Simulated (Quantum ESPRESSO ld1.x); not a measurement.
Q: The fermium ion Fm37+, 63 electrons, occupied as [Kr] 4d10 4f14 5s2 5p1. All-electron calculation, Dirac Kohn-Sham, PBEsol, spin-unpolarised, spherical densities, point nucleus; open shells are shared between the two j in proportion to 2j + 1. Program: ld1.x of Quantum ESPRESSO 7.5. Some entries of the table are withheld. Estimate them.

| orbital | occ. | eigenvalue (Ry) | r(max) (bohr) | <r^2> (bohr^2) |
|---|---|---|---|---|
| 1s1/2 | 2 | -10567.9 | 0.0069 | 0.0002040 |
| 2s1/2 | 2 | -2112.54 | (1) | (2) |
| 2p1/2 | 2 | -2044.56 | 0.030 | 0.002002 |
| 2p3/2 | 4 | -1613.98 | 0.040 | 0.003157 |
| 3s1/2 | 2 | -612.420 | 0.120 | 0.01922 |
| 3p1/2 | 2 | -581.822 | 0.111 | 0.01711 |
| 3p3/2 | 4 | -480.028 | 0.130 | 0.02309 |
| 3d3/2 | 4 | -433.839 | 0.100 | 0.01711 |
| 3d5/2 | 6 | -414.261 | 0.105 | 0.01867 |
| 4s1/2 | 2 | -225.335 | 0.266 | 0.08623 |
| 4p1/2 | 2 | -211.239 | 0.262 | 0.08490 |
| 4p3/2 | 4 | -182.881 | 0.297 | 0.1089 |
| 4d3/2 | 4 | (3) | 0.283 | 0.1047 |
| 4d5/2 | 6 | (4) | 0.292 | 0.1117 |
| 4f5/2 | 6 | -127.606 | 0.243 | 0.09748 |
| 4f7/2 | 8 | -126.135 | 0.247 | 0.1005 |
| 5s1/2 | 2 | -110.381 | 0.520 | 0.3044 |
| 5p1/2 | 0.333333 | -104.125 | (5) | 0.3143 |
| 5p3/2 | 0.666667 | -94.5689 | (6) | 0.3797 |

A: 
(1) 2s1/2 r(max) (bohr): 0.042
(2) 2s1/2 <r^2> (bohr^2): 0.002963
(3) 4d3/2 eigenvalue (Ry): -161.170
(4) 4d5/2 eigenvalue (Ry): -156.048
(5) 5p1/2 r(max) (bohr): 0.525
(6) 5p3/2 r(max) (bohr): 0.582

Time and hardware: the run behind this took 0.72 s of wall time on one thread (processor not recorded).
